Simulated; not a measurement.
Zr4+, configuration [Kr]. Calculated with a radial shooting solver on a logarithmic mesh with Libxc functionals: non-relativistic Kohn-Sham, PBE, spin-polarised, spherical densities, point nucleus; relativity is left out, which matters for an element this heavy.

Unscreened Slater integrals over Kohn-Sham orbitals (eV). They are taken over the spin-up orbitals.

integral    value
F0(4p,4p)  18.501
F2(4p,4p)  9.8126
F0(4p,4s)  19.266
G1(4p,4s)  13.180
F0(4p,3d)  23.900
F2(4p,3d)  5.4594
G1(4p,3d)  1.7678
G3(4p,3d)  1.6963
F0(4p,3p)  23.803
F2(4p,3p)  5.6068
G0(4p,3p)  1.4200
G2(4p,3p)  1.6849
F0(4s,4s)  20.152
F0(4s,3d)  25.674
G2(4s,3d)  2.0634
F0(4s,3p)  25.566
G1(4s,3p)  1.9706
F0(3d,3d)  55.040
F2(3d,3d)  26.987
F4(3d,3d)  17.117
F0(3d,3p)  53.386
F2(3d,3p)  25.774
G1(3d,3p)  30.250
G3(3d,3p)  19.145
F0(3p,3p)  52.534
F2(3p,3p)  26.480

Time and hardware: the run behind this took 0.45 s of wall time on one thread (processor not recorded).
